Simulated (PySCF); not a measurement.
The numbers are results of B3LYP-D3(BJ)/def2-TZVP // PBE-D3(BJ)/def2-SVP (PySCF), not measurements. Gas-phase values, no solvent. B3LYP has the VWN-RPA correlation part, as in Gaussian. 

Reference species: [Mo(Cl)6] (neutral, multiplicity 1).

```yaml
coordination_number: 6
charge on the central atom (Mulliken): 0.92 e
mean_distance_from_the_central_atom_to_its_bonded_neighbours: 2.315 Å
```

Changed species: [Mo(CH3)6] (6 of 6 Cl replaced by CH3; the reference has 0 of 6 Cl replaced by CH3).

### Question
What does the change do to the coordination number, charge on the central atom (Mulliken) and mean distance from the central atom to its bonded neighbours?

### Answer
the coordination number hardly moves; the charge on the central atom (Mulliken) increases by 0.12 e, to 1.04 e; the mean distance from the central atom to its bonded neighbours falls by 0.159 Å, to 2.156 Å.
